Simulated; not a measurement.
Consider the ligand exchange at a Mo–N bond: `C[N](C)[Mo]([OH])(=[S])=[S]` + H–F → `[OH][Mo]([F])(=[S])=[S]` + `CNC`.

Program: an electronic-structure code. Geometries: PBE0-D4/def2-TZVP. ΔE: electronic, gas phase. CBS: MP2 limit from def2 TZ/QZ plus the TZ coupled-cluster correction, frozen cores. This one scheme is used for every species. DFT in def2-TZVPP. HSE06 is defined as in plane-wave codes. def2 core potentials past Kr. For Mo outer-core shells are correlated without core-valence functions, which leaves a few kJ/mol of doubt a bond. One conformer a species, not always the lowest.

`C[N](C)[Mo]([OH])(=[S])=[S]`:

Cartesian coordinates in Å:
```
C -0.292 0.433 -1.509
N 0.278 0.010 -0.243
C 1.506 -0.741 -0.424
Mo -0.543 0.406 1.430
O -1.848 -0.902 1.776
S -1.432 2.315 1.312
S 0.937 0.352 2.929
H -0.517 -0.441 -2.131
H -1.209 0.999 -1.357
H 0.422 1.066 -2.050
H 2.241 -0.131 -0.965
H 1.928 -1.033 0.534
H 1.312 -1.644 -1.016
H -2.783 -0.690 1.714
```

H–F:

```xyz
2

F    -0.055    0.454    0.045
H     0.055   -0.454   -0.045
```

`[OH][Mo]([F])(=[S])=[S]`:

Cartesian coordinates in Å:
```
O -0.939 0.081 1.160
Mo 0.240 0.170 -0.264
F -0.402 1.255 -1.600
S 2.061 0.923 0.443
S 0.563 -1.753 -1.023
H -1.521 -0.676 1.284
```

`CNC`:

```xyz
10

C     0.819    0.589    0.665
N    -0.406   -0.169    0.558
C    -0.795   -0.412   -0.812
H     1.101    0.697    1.714
H     0.662    1.594    0.261
H     1.671    0.145    0.121
H    -0.309   -1.048    1.048
H    -1.038    0.539   -1.295
H    -1.692   -1.034   -0.840
H    -0.014   -0.900   -1.421
```

| level | ΔE (kcal/mol) |
| --- | --- |
| HSE06-D4 | -4.5 |
| r2SCAN | -8.2 |
| CCSD(T)/def2-SVP | -1.9 |
| CCSD/def2-TZVPP | -3.3 |

Task: What does CCSD(T)/CBS give? (Estimate.)

Result: The calculation gave: -0.9 kcal/mol. The listed levels differ from it by -3.6, -7.3, -1.0, -2.4 kcal/mol.

Task: What do rigid-rotor, harmonic-oscillator terms from PBE0-D4/def2-TZVP frequencies (298.15 K, 1 bar) make of the CCSD(T)/CBS value? (Estimate.)

Result: the program gave: ΔZPE = +2.2 kcal/mol, ΔH = +0.0 kcal/mol, ΔS = 9 J/(mol·K), ΔG = -0.6 kcal/mol. Modes under 50 cm⁻¹ make the entropy rough.

Largest T1 diagnostic among the species: 0.025, so the coupled-cluster value is less sure than usual.

At CCSD(T), def2-SVP lies −1.0 kcal/mol from the extrapolated value and def2-TZVPP −0.4 kcal/mol. The D4 term adds +5.3 kcal/mol with B3LYP and +3.0 kcal/mol with PBE0; it sums over pairs of atoms, weighted by their polarisabilities, and B3LYP, whose exchange is more repulsive, gets the larger term.

B3LYP here is the variant with VWN-RPA as its local correlation; programs differ in this.

Wall times of runs on species here (2 to 14 atoms): PBE0-D4/def2-TZVPP single point (4 runs), 0.15 to 4.9 s each on 2 to 4 threads, plus one NVIDIA H100 GPU for one of the runs; CCSD(T)/def2-SVP single point (4 runs), 0.15 to 9 s each on 2 to 4 threads, plus one NVIDIA H100 GPU for one of the runs; PBE0-D4/def2-TZVP relaxation (4 runs), 0.76 s to 3.7 min each on 2 to 4 threads, plus one NVIDIA H100 GPU for one of the runs; CCSD(T)/def2-TZVPP single point (4 runs), 0.25 s to 2.9 min each on 2 to 4 threads, plus one NVIDIA H100 GPU for one of the runs; PBE0-D4/def2-TZVP vibrational analysis (4 runs), 1.2 s to 4 min each on 2 to 4 threads, plus one NVIDIA H100 GPU for one of the runs. The processor was Arm Neoverse V1 (where recorded). Some hosts and some GPUs were shared with other jobs. The program was a development build.
